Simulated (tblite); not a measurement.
C5H8O3.
Geometry (GFN2-xTB, Å), atoms numbered from 1 in this order:
```
atom  x, y, z in Å
C1    -2.2127    0.2241    0.8110
O2    -1.4716    0.6138   -0.3279
C3    -0.1953    0.0849   -0.3961
C4     0.4030    0.4717   -1.7447
O5     0.5621    0.6059    0.6855
C6     1.7180   -0.0853    0.9817
C7     2.1510   -1.1852    0.4417
O8     2.6247   -2.1527   -0.0185
H9    -2.3017   -0.8676    0.8607
H10   -3.1981    0.6683    0.6933
H11   -1.7490    0.5907    1.7301
H12   -0.2213   -1.0243   -0.2893
H13    1.4062    0.0669   -1.8426
H14   -0.2262    0.0837   -2.5390
H15    0.4367    1.5551   -1.8130
H16    2.2667    0.3588    1.7973
```

Method: GFN2-xTB as coded in tblite; computed harmonic values from a numerical Hessian at the method's own geometry, unscaled. This tight-binding method is rough: wavenumbers can miss measured ones by several per cent, in bad cases by 10 to 20. One conformer, not necessarily the lowest.

Harmonic wavenumbers (cm⁻¹): 39.9, 104.0, 105.7, 125.2, 158.6, 180.1, 260.1, 281.9, 294.5, 385.2, 476.0, 515.2, 554.7, 690.6, 869.6, 911.2, 1024.2, 1053.9, 1073.3, 1091.4, 1122.3, 1133.8, 1155.1, 1199.4, 1319.0, 1329.3, 1378.6, 1384.7, 1395.7, 1460.8, 1461.7, 1472.2, 1481.0, 2278.6, 2709.3, 2914.7, 2962.0, 3035.3, 3049.4, 3059.9, 3063.4, 3083.4.

A = 3709, B = 1211, C = 1092 MHz; mass 116.047 u (most abundant isotopes); point group C1, symmetry number 1.

Question: What is the zero-point energy?

Answer: Half the sum of the wavenumbers: 26822 cm⁻¹ = 76.69 kcal/mol.

Question: Entropy at 298.15 K, 1 bar (ideal gas, RRHO, classical rotation)?

Answer: Translation 40.19, rotation 28.57, vibration 28.69: S = 97.5 cal/(mol K).

Question: And Cp and H(298.15 K) − H(0)?

Answer: Cp = 34.84 cal/(mol K), of which vibrations give 26.89 (their classical limit is 42 R = 83.5); H(298.15 K) − H(0) = 6.77 kcal/mol without the zero-point energy, 4.40 from vibrations.

Question: Blend soft modes into free rotors: weight 1/[1 + (100 cm⁻¹/ν̃)⁴] for the oscillator and the rest for a rotor with moment μB/(μ + B), μ = h/(8π²ν), B = 10⁻⁴⁴ kg m². What vibrational entropy results?

Answer: 26.61 cal/(mol K) in place of 28.69, which changes −T·S at 298.15 K by +0.62 kcal/mol.

Question: Which modes carry the vibrational entropy at 298.15 K?

Answer: 39.9 cm⁻¹: 5.26; 104.0 cm⁻¹: 3.38; 105.7 cm⁻¹: 3.35; 125.2 cm⁻¹: 3.02; 158.6 cm⁻¹: 2.57; 180.1 cm⁻¹: 2.33 cal/(mol K); the other 36 give 8.79 together.

Question: How do the functions run with temperature in this model?

Answer: 
```
 T (K)  S (cal/(mol K))  Cp (cal/(mol K))  H − H(0) (kcal/mol)  G − H(0) (kcal/mol)  ln q(vib)
    50             57.7              13.3                 0.50                -2.38       0.53
   100             68.9              19.5                 1.33                -5.56       1.76
373.15            105.9              40.4                 9.60               -29.91       8.84
   500            118.9              48.9                15.27               -44.18      11.80
   750            141.2              61.2                29.15               -76.79      17.23
  1000            160.1              69.4                45.55              -114.51      22.18
```

q(vib) and H(0) count from the zero-point level.

Hindered rotation and anharmonicity are outside this model. Other conformers, if any are populated, would add a mixing term that is left out. The structure is chiral; the term R ln 2 for an equal mix with its mirror image is left out.
